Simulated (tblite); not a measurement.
C5H7NO.
Z-matrix (Å and degrees, GFN2-xTB geometry), rows numbered from 1:
```
O 
C   1  1.2045
N   2  1.3463  1  125.44
C   3  1.4380  2  122.55  1     0.55
C   4  1.5098  3  117.01  2   134.70
C   5  1.3293  4   93.97  3   119.44
C   6  1.5042  5   94.77  4    -1.46
H   2  1.1065  1  122.77  3  -179.94
H   3  1.0077  2  120.22  1   179.13
H   4  1.0921  3  106.75  2     3.62
H   5  1.0739  4  131.21  3   -61.50
H   6  1.0744  5  134.28  4   176.99
H   7  1.0887  4  114.27  3    -3.78
H   7  1.0886  4  115.27  3   124.03
```

Computed values, GFN2-xTB/tblite, gas phase, harmonic and unscaled. Errors from tens to a few hundred cm⁻¹ against measured bands are possible. One conformer, not necessarily the lowest.

Harmonic wavenumbers (cm⁻¹): 50.5, 143.0, 216.8, 241.6, 421.5, 455.2, 523.4, 692.8, 756.9, 823.6, 871.7, 907.8, 924.0, 968.3, 1003.5, 1023.6, 1037.7, 1097.6, 1152.0, 1164.8, 1193.9, 1202.1, 1247.8, 1266.0, 1379.5, 1418.7, 1451.9, 1656.0, 1770.6, 2766.4, 2969.0, 2996.3, 3007.6, 3122.3, 3141.3, 3456.0.

A = 8032, B = 1558, C = 1507 MHz; mass 97.053 u (most abundant isotopes); point group C1, symmetry number 1.

Task: Zero-point energy?

Result: ½Σν̃ = 24261 cm⁻¹ = 69.36 kcal/mol.

Task: What is S at 298.15 K and 1 bar for an ideal gas of classical rigid rotors and harmonic oscillators?

Result: Translation 39.66, rotation 27.24, vibration 15.51: S = 82.4 cal/(mol K).

Task: And Cp and H(298.15 K) − H(0)?

Result: Cp = 26.43 cal/(mol K), of which vibrations give 18.48 (their classical limit is 36 R = 71.5); H(298.15 K) − H(0) = 4.89 kcal/mol without the zero-point energy, 2.52 from vibrations.

Task: How do the functions run with temperature in this model?

Result: 
```tsv
T (K)	S (cal/(mol K))	Cp (cal/(mol K))	H − H(0) (kcal/mol)	G − H(0) (kcal/mol)	ln q(vib)
50	54.3	10.4	0.45	-2.27	0.29
100	62.5	13.4	1.05	-5.20	0.88
373.15	89.0	32.3	7.09	-26.11	4.65
500	99.7	40.9	11.75	-38.08	6.59
750	118.6	52.6	23.55	-65.42	10.55
1000	134.8	60.0	37.69	-97.16	14.39
```

q(vib) and H(0) count from the zero-point level.

Task: Blend soft modes into free rotors: weight 1/[1 + (100 cm⁻¹/ν̃)⁴] for the oscillator and the rest for a rotor with moment μB/(μ + B), μ = h/(8π²ν), B = 10⁻⁴⁴ kg m². What vibrational entropy results?

Result: 14.29 cal/(mol K) in place of 15.51, which changes −T·S at 298.15 K by +0.36 kcal/mol.

Hindered rotation and anharmonicity are outside this model. Other conformers, if any are populated, would add a mixing term that is left out. The structure is chiral; the term R ln 2 for an equal mix with its mirror image is left out.

On one thread, Intel Xeon at 2.50 GHz (x86_64), shared host with 64 logical CPUs at a one-minute load of 8.7, this took 1.1 s wall, 0.88 s CPU. This covers the Hessian and the dipole derivatives.
